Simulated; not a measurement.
Hs II, 107 electrons, occupied as [Rn] 5f14 6d5 7s2 (the NIST ground configuration).

Method: non-relativistic Kohn-Sham, exchange-only B88, spin-polarised, spherical densities, point nucleus; open shells are filled with parallel spins first (spin-orbit coupling, left out, can overturn this in heavy ions); relativity is left out, which matters for an element this heavy; computed with a radial shooting solver on a logarithmic mesh with Libxc functionals.

Energy parts (hartree):
| part | energy |
|---|---|
| total | -37553.9216 |
| kinetic | 37553.9215 |
| electron-nucleus | -89032.9968 |
| Hartree | 14486.4421 |
| exchange | -561.2885 |

Orbitals (lengths in bohr, moments of r in powers of bohr; r(max) is where P^2 peaks):
orbital	occ.	eigenvalue (hartree)	<r>	<r^2>	r(max)
1s up	1	-5151.123	0.01399	0.0002612	0.009292
1s down	1	-5151.123	0.01399	0.0002612	0.009292
2s up	1	-923.3268	0.05819	0.003963	0.05006
2s down	1	-923.3199	0.05819	0.003963	0.05006
2p up	3	-898.1375	0.04898	0.002897	0.03866
2p down	3	-898.1321	0.04898	0.002897	0.03866
3s up	1	-245.6909	0.1431	0.02331	0.1340
3s down	1	-245.6884	0.1431	0.02331	0.1340
3p up	3	-232.9132	0.1352	0.02109	0.1251
3p down	3	-232.9109	0.1352	0.02109	0.1251
3d up	5	-209.0147	0.1164	0.01572	0.09682
3d down	5	-209.0107	0.1164	0.01572	0.09683
4s up	1	-67.84474	0.2970	0.09909	0.2862
4s down	1	-67.84079	0.2970	0.09908	0.2862
4p up	3	-61.60988	0.2942	0.09786	0.2817
4p down	3	-61.60557	0.2942	0.09786	0.2817
4d up	5	-49.89325	0.2857	0.09347	0.2676
4d down	5	-49.88794	0.2857	0.09346	0.2676
4f up	7	-33.40459	0.2646	0.08059	0.2203
4f down	7	-33.39960	0.2646	0.08058	0.2203
5s up	1	-16.09611	0.5867	0.3841	0.5645
5s down	1	-16.08624	0.5868	0.3841	0.5646
5p up	3	-13.42545	0.6026	0.4068	0.5744
5p down	3	-13.41559	0.6025	0.4067	0.5745
5d up	5	-8.60100	0.6421	0.4666	0.5963
5d down	5	-8.59001	0.6417	0.4659	0.5964
5f up	7	-2.56167	0.7645	0.6825	0.6490
5f down	7	-2.53993	0.7597	0.6725	0.6486
6s up	1	-2.71859	1.271	1.799	1.169
6s down	1	-2.61882	1.259	1.767	1.161
6p up	3	-1.89690	1.393	2.173	1.254
6p down	3	-1.78224	1.380	2.135	1.242
6d up	5	-0.66156	1.850	3.924	1.538
6d down	0	-0.53151	1.895	4.185	1.523
7s up	1	-0.42072	3.190	11.40	2.815
7s down	1	-0.36402	3.442	13.29	2.994

The highest occupied level is 7s down at -9.906 eV. The configuration is held as typed, so some empty levels lie below it. The spin density at the nucleus is -0.172 e/bohr^3 (1s -0.034, 2s -0.147, 3s -0.211, 4s -0.003, 5s 0.452, 6s -5.937, 7s 5.708). Virial ratio -V/T = 2.00000. The electron density at the nucleus is 9.142e+05 e/bohr^3. The density falls to 0.001 e/bohr^3 at r = 4.71 bohr.

Timing: the run behind this needed 0.25 s of wall time on one thread (processor not recorded).
